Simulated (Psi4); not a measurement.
C4H12N, charge +1, triplet, geometry from GFN2-xTB of the parent state (a higher spin typed on purpose: for a closed-shell molecule this is an excited state).

Input for Psi4:
```
memory 2 GB

molecule mol {
1 3
C     2.321186    0.481455    0.316989
C     0.967562   -0.173224    0.518473
N     0.088494    0.087516   -0.657059
C    -1.254870   -0.563664   -0.609521
C    -2.153898    0.085567    0.425684
H     2.828376    0.084914   -0.559586
H     2.950054    0.282652    1.179697
H     2.229974    1.560384    0.216394
H     1.075751   -1.253644    0.628041
H     0.482293    0.223741    1.410043
H    -0.043770    1.104245   -0.741729
H     0.590695   -0.224389   -1.497488
H    -1.706774   -0.473691   -1.599251
H    -1.112234   -1.622576   -0.388108
H    -3.144595   -0.354526    0.358700
H    -1.794377   -0.073885    1.437710
H    -2.254733    1.153358    0.245243
}

set {
  basis def2-sv(p)
  reference uks
}

energy('pbe0')
print_variables()
```

**Question.** Predict the <S^2> from PBE0/def2-SV(P) (Psi4 1.11).

**Answer.** 2.003

**Question.** Give the total energy at the level PBE0/def2-SV(P).

**Answer.** -213.3661 Eh

**Question.** What nuclear repulsion energy does PBE0/def2-SV(P) give?

**Answer.** 200.8906 Eh

**Question.** What number of basis functions does PBE0/def2-SV(P) give?

**Answer.** 94

These values belong to the state on which the SCF converged, which isn't shown to be the lowest.

**Question.** Roughly what does it cost on one core?

**Answer.** roughly 40 core-seconds.
